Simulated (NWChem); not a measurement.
|  | SMILES | formula | geometry optimised at |
|---|---|---|---|
| A | N[Te]Cl | NH2TeCl | PBE0/def2-SVP |
| B | [NH2][Be][Cl] | BeNH2Cl | PBE0/def2-SVP |
| C | [NH2][Zn][Cl] | ZnNH2Cl | PBE0/def2-SVP |
| D | [Cl][ZrH2][Cl] | ZrH2Cl2 | PBE0/def2-SVP |

**Question.** Rank by lowest singlet excitation energy, lowest first, as NWChem gives it at B3LYP/def2-SVPD, TDA; def2 core potentials past Kr. Flexible species stand in one conformer each, which need not be the lowest.

**Answer.** A (2.68 eV), D (4.03 eV), C (4.82 eV), B (5.87 eV)
